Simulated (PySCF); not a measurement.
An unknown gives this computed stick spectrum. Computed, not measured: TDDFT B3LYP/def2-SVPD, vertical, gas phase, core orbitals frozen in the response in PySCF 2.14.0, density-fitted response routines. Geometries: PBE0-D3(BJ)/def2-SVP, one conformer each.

| state | λ (nm) | f |
| --- | --- | --- |
| S1 | 230.5 | 0.0029 |
| S2 | 206.0 | 0.020 |
| S3 | 199.4 | 0.020 |
| S4 | 191.8 | 0.0021 |
| S5 | 187.3 | 0.0040 |
| S6 | 186.0 | 0.017 |
| S7 | 185.1 | 0.0064 |
| S8 | 180.5 | 0.0025 |
| S9 | 178.2 | 0.0030 |
| S10 | 177.2 | 0.0084 |

Orbital energies (eV): HOMO-3 -8.15, HOMO-2 -7.99, HOMO-1 -7.24, HOMO -6.54, LUMO -0.07, LUMO+1 0.32, LUMO+2 0.54.

**Question.** Which structure fits?
A. `CC#C[SiH]1OCCCO1`
B. `O=COCOC=O`
C. `C1C[SiH](SC)CCO1`

**Answer.** C. Its S1, at 5.38 eV, is the lowest among the candidates; the nearest of the others has S1 at 5.75 eV. S1 is HOMO→LUMO (96%). Löwdin shares by element: HOMO sulfur 67%, carbon 10% or more, silicon 8% (atoms not listed hold the other 15%); LUMO sulfur 38%, carbon 15% or more, silicon 10%, hydrogen 6% or more (atoms not listed hold the other 30%). At the same level the other candidates give, for their lowest levels:
- `CC#C[SiH]1OCCCO1`: 216 nm (f 0.000); 206 nm (f 0.002); 203 nm (f 0.000); 192 nm (f 0.002); 187 nm (f 0.002); T1 4.85 eV; HOMO -7.55, LUMO -0.27 eV
- `O=COCOC=O`: 214 nm (f 0.003 summed over 2 states); 177 nm (f 0.000); 175 nm (f 0.020); 163 nm (f 0.056); 161 nm (f 0.001); HOMO -8.61, LUMO -0.95 eV
Triplets come from the Tamm–Dancoff approximation.

Cost: 3 timed runs behind this (TDDFT B3LYP/def2-SVPD; inputs of 11 to 20 atoms) took 22 s to 11 min of wall time each, on one thread of various AMD EPYC, Arm Neoverse and Intel Xeon processors. The hosts were shared with other jobs, which can slow a run.
